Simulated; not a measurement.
The gradient vanishes at this geometry of [GaH2]+ (point group C2v).

```xyz
3

Ga     0.7219     0.1946     0.5837
H     -0.1489    -1.1084    -0.2173
H     -0.5730     0.9137    -0.3665
```
Charge +1, spin multiplicity 3.

Is this stationary point a minimum or a saddle point for frozen-core CCSD(T)/def2-TZVP, unrestricted? Give the evidence from the Hessian.

Minimum. Modes (cm⁻¹): 661, 743, 1171. At this level the state lies 71.8 kcal/mol above the end found at multiplicity 1. At this point <S²> of the reference = 2.05.
